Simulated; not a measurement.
Values are calculated unless marked as measured or tabulated.
Hs2+, 106 electrons, occupied as [Rn] 5f14 6d4 7s2 (not the ground configuration). Level of theory: scalar-relativistic Kohn-Sham, LDA (Slater exchange, Perdew-Wang correlation), spin-unpolarised, spherical densities, finite nucleus; Fermi nuclear charge, rms radius 5.97 fm (estimated from 0.836 A^(1/3) + 0.57 fm) (a radial shooting solver on a logarithmic mesh with Libxc functionals).

X-ray form factor f0, the Fourier transform of the density (f0(0) = 106):

sin(theta)/lambda (1/angstrom)  f0 (electrons)
0.05                                   104.860
0.1                                    101.746
0.15                                    97.370
0.2                                     92.454
0.25                                    87.485
0.3                                     82.694
0.4                                     73.923
0.5                                     66.315
0.6                                     59.849
0.8                                     49.843
1                                       42.668
1.25                                    36.150
1.5                                     31.150
2                                       23.305

The run behind this needed 0.18 s on one thread (processor not recorded).
